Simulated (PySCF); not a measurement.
Isomers C7H10FNSi:

A. SMILES N#C[C@@H]1CC[SiH2]C/C1=C/F
B. `CC#C[Si@@](C#C)(F)N(C)C`
C. `C/N=C\C#C[C@@]1([SiH3])C[C@H]1F`
D. SMILES [SiH2]1[C@](C(C)C)(F)C(C#N)=C1

Spectrum 1. 1H NMR (500 MHz, computed): δ 2.67 (s, 6H), 2.05 (s, 3H), 1.76 (s, 1H). 13C{1H} NMR (computed): δ 109.5 (C), 98.7 (CH), 88.1 (C), 84.2 (C), 37.9 (CH3), 5.6 (CH3).

Spectrum 2. 1H NMR (500 MHz, computed): δ 6.86 (m, 1H), 4.33 (m, 1H), 4.08 (m, 1H), 4.02 (m, 1H), 2.41 (m, 1H), 2.21 (m, 1H), 1.74 (m, 1H), 1.61 (m, 1H), 1.51 (m, 1H), 0.91 (m, 1H). 13C{1H} NMR (computed): δ 151.5 (CH), 125.1 (C), 124.6 (C), 34.0 (CH2), 28.8 (CH), 13.0 (CH2), 7.5 (CH2).

Spectrum 3. 1H NMR (500 MHz, computed): δ 7.52 (m, 1H), 5.04 (m, 1H), 4.76 (m, 1H), 2.29 (m, 1H), 1.15 (d, 3H), 0.89 (d, 3H). 13C{1H} NMR (computed): δ 167.1 (CH), 149.2 (C), 118.3 (C), 113.0 (C), 36.0 (CH), 22.1 (CH3), 20.1 (CH3).

Spectrum 4. 1H NMR (500 MHz, computed): δ 7.60 (s, 1H), 4.54 (m, 1H), 3.99 (s, 3H), 3.93 (s, 3H), 1.42 (m, 1H), 1.00 (m, 1H). 13C{1H} NMR (computed): δ 147.1 (CH), 106.4 (C), 79.1 (CH), 75.8 (C), 46.7 (CH3), 22.5 (CH2), 3.9 (C).

- GIAO PBE0/pcSseg-1 shieldings
- geometry from GFN2-xTB
- run in PySCF 2.14.0 with density-fitted response routines
- relativity neglected, one averaged value for each set of equivalent atoms, gas phase, one computed conformer

Chemical shifts δ = σref − σ; 1H (σ = 31.72 ppm), 13C (σ = 186.93 ppm) against TMS, all at this level. Splittings of carbon signals by F and P are missing where no couplings were computed. Where no couplings were computed, multiplicities follow the n + 1 count of equivalent neighbours, and m marks all less simple cases (inequivalent or close neighbours, rings, F or P nearby). Shifts are as computed. Against solution values, carbons near 30 ppm lie about +3 ppm off and those near 130 ppm about +5 ppm. Of 1309 compounds with measured shifts, 239 miss one by over three times the rms of a fit or turn the order of signals round; such compounds aren't used in these exercises.

Task: Which spectrum belongs to which compound?

Result: 1–B, 2–A, 3–D, 4–C.

- Spectrum 1 (B): 6 13C signals; δC 98.7 is a terminal alkyne carbon; δC 88.1 is an alkyne carbon.
- Spectrum 2 (A): 7 13C signals; δC 151.5 is an alkene CH; δC 125.1 is a fully substituted alkene carbon.
- Spectrum 3 (D): 7 13C signals; δC 149.2 is a fully substituted alkene carbon; δC 118.3 is a nitrile carbon.
- Spectrum 4 (C): 7 13C signals; δC 79.1 is a three-membered-ring carbon; δC 75.8 is an alkyne carbon.

Timing: 4 timed runs behind this (PBE0/pcSseg-1 NMR shielding; inputs of 20 atoms) took 52 s to 2.1 min of wall time each, on one thread of Arm Neoverse N1 or Arm Neoverse V2. The hosts were shared with other jobs, which can slow a run.
